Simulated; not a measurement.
# Which is lower?

The two ends of one reaction step of C2H7BFN, closed shell (PBE0-D4/def2-TZVP).

A:

```json
{"atom": "B1", "x (Å)": "-0.2934", "y (Å)": "-1.2550", "z (Å)": "-0.8797"}
{"atom": "F2", "x (Å)": "0.3624", "y (Å)": "-1.4252", "z (Å)": "-2.0370"}
{"atom": "N3", "x (Å)": "-0.0351", "y (Å)": "-0.1382", "z (Å)": "-0.0927"}
{"atom": "C4", "x (Å)": "-0.7118", "y (Å)": "0.0920", "z (Å)": "1.1591"}
{"atom": "C5", "x (Å)": "0.9224", "y (Å)": "0.8811", "z (Å)": "-0.4518"}
{"atom": "H6", "x (Å)": "1.3877", "y (Å)": "0.6372", "z (Å)": "-1.4053"}
{"atom": "H7", "x (Å)": "-1.0959", "y (Å)": "-2.0784", "z (Å)": "-0.5467"}
{"atom": "H8", "x (Å)": "-1.4130", "y (Å)": "-0.7182", "z (Å)": "1.3569"}
{"atom": "H9", "x (Å)": "-1.2680", "y (Å)": "1.0365", "z (Å)": "1.1379"}
{"atom": "H10", "x (Å)": "0.0028", "y (Å)": "0.1444", "z (Å)": "1.9888"}
{"atom": "H11", "x (Å)": "0.4357", "y (Å)": "1.8592", "z (Å)": "-0.5392"}
{"atom": "H12", "x (Å)": "1.7062", "y (Å)": "0.9648", "z (Å)": "0.3096"}
```

B:

```tsv
atom	x (Å)	y (Å)	z (Å)
B1	-0.3491	-0.8106	-0.6765
F2	1.7072	-0.4763	-2.9810
N3	-0.4443	-0.1060	0.4507
C4	-0.9596	0.2977	1.7139
C5	0.6670	0.3711	-0.3699
H6	1.2419	-0.3543	-2.1776
H7	-0.7912	-1.6909	-1.3293
H8	-1.8154	-0.3253	1.9770
H9	-1.2783	1.3441	1.6833
H10	-0.1959	0.1982	2.4913
H11	0.5494	1.3648	-0.8062
H12	1.6682	0.1876	0.0243
```

Computed with an electronic-structure code (basis: def2-TZVPP); correlated methods freeze the cores. B3LYP uses VWN-RPA correlation.

Question: Which structure is lower at CCSD(T), and by how much? (To be estimated.)

Answer: Computed: A, by 3.283 eV (electronic energy, against the other). By their contacts, A is C₂H₇BFN ([CH3][N]([CH3])[BH][F]) and B is a complex of C₂H₆BN ([CH3][N]1[BH][CH2]1) + HF.

All methods give the same order:

```json
{"method": "SPW92", "E(B) − E(A) (eV)": "3.188"}
{"method": "PBE-D4", "E(B) − E(A) (eV)": "3.040"}
{"method": "BLYP-D4", "E(B) − E(A) (eV)": "3.151"}
{"method": "r2SCAN-D4", "E(B) − E(A) (eV)": "3.249"}
{"method": "B97M-V", "E(B) − E(A) (eV)": "3.299"}
{"method": "PBE0-D4", "E(B) − E(A) (eV)": "3.174"}
{"method": "B3LYP-D4", "E(B) − E(A) (eV)": "3.259"}
{"method": "r2SCAN0-D4", "E(B) − E(A) (eV)": "3.309"}
{"method": "BHLYP-D4", "E(B) − E(A) (eV)": "3.447"}
{"method": "CAM-B3LYP-D4", "E(B) − E(A) (eV)": "3.340"}
{"method": "wB97X-V", "E(B) − E(A) (eV)": "3.274"}
{"method": "wB97M-V", "E(B) − E(A) (eV)": "3.245"}
{"method": "B2PLYP", "E(B) − E(A) (eV)": "3.265"}
{"method": "PBE-QIDH", "E(B) − E(A) (eV)": "3.276"}
{"method": "RPA on PBE", "E(B) − E(A) (eV)": "3.271"}
{"method": "HF", "E(B) − E(A) (eV)": "3.588"}
{"method": "MP2", "E(B) − E(A) (eV)": "3.229"}
{"method": "CCSD", "E(B) − E(A) (eV)": "3.333"}
{"method": "CCSD(T)", "E(B) − E(A) (eV)": "3.283"}
```

The T1 diagnostic stays at or below 0.013.

Labels in which every atom is bracketed show which atoms are joined, not bond orders.

For scale, one of the runs: CCSD(T)/def2-TZVPP, 253 basis functions, launched by `dft run in.yaml --threads 4 --pin off --events-out ev --progress --plain --max-ram 9574MiB`. The run took 2.4 min on 4 CPU threads of an Arm Neoverse V2 (shared host), with 6 GiB of host memory at its peak.
